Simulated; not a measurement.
Reactions of C2H9BSi2 (`C=CB[SiH2][SiH3]`).

Calculated with an electronic-structure code (gas phase, PBE0-D4/def2-TZVP geometries, no zero-point term in ΔE). CBS: MP2 limit from def2 TZ/QZ plus the TZ coupled-cluster correction, frozen cores. This one scheme is used for every species. Functionals use def2-TZVPP. One conformer a species, not always the lowest.

```
                                                                             reaction  CCSD(T)/CBS(def2) (kJ/mol)
                      `C=CB[SiH2][SiH3]` + `CC(F)Cl` → `C=CBCl` + `CC(F)[SiH2][SiH3]`                        -134
    `C=CB[SiH2][SiH3]` + `N[SiH]([SiH3])Cl` → `[SiH3]B[SiH2][SiH3]` + `C=C[SiH](N)Cl`                          23
                 `C=CB[SiH2][SiH3]` + `C[O][AlH2]` → `C[O][AlH][SiH2][SiH3]` + `BC=C`                           ?
                      `C=CB[SiH2][SiH3]` + `BC(B)=C` → `BBC=C` + `BC(=C)[SiH2][SiH3]`                           ?
                            `C=CB[SiH2][SiH3]` + `O=CO` → `O=CO[SiH2][SiH3]` + `BC=C`                         -85
                          `C=CB[SiH2][SiH3]` + `C=CCl` → `C=CBC=C` + `[SiH3][SiH2]Cl`                        -183
                    `C=CB[SiH2][SiH3]` + `FC[SiH3]` → `FB[SiH2][SiH3]` + `C=CC[SiH3]`                        -188
`C=CB[SiH2][SiH3]` + `F[SiH](F)S[SiH2]Cl` → `[SiH3][SiH2]BCl` + `C=C[SiH2]S[SiH](F)F`                           ?
                  `C=CB[SiH2][SiH3]` + `CN[SiH3]` → `C=CN(C)[SiH3]` + `B[SiH2][SiH3]`                          51
                                `C=CB[SiH2][SiH3]` + `BN` → `BNC=C` + `B[SiH2][SiH3]`                          68
```

(1) Fill in the missing values. (An estimate is asked.)

Largest T1 diagnostic: 0.016, for `O=CO`.

## Answers

(1) The program gave: `C=CB[SiH2][SiH3]` + `C[O][AlH2]` → `C[O][AlH][SiH2][SiH3]` + `BC=C`: -25.6 kJ/mol; `C=CB[SiH2][SiH3]` + `BC(B)=C` → `BBC=C` + `BC(=C)[SiH2][SiH3]`: +17.3 kJ/mol; `C=CB[SiH2][SiH3]` + `F[SiH](F)S[SiH2]Cl` → `[SiH3][SiH2]BCl` + `C=C[SiH2]S[SiH](F)F`: +18.2 kJ/mol.

Wall times of runs on species here (5 to 14 atoms): PBE0-D4/def2-TZVPP single point (29 runs), 0.6 to 6.5 s each on 2 to 4 threads, plus one NVIDIA H100 GPU for one of the runs; PBE0-D4/def2-TZVP vibrational analysis (22 runs), 9 s to 3.8 min each on 2 to 4 threads. They ran on various AMD EPYC, Arm Neoverse and Intel Xeon processors (where recorded). Some hosts and some GPUs were shared, and the program was a development build.
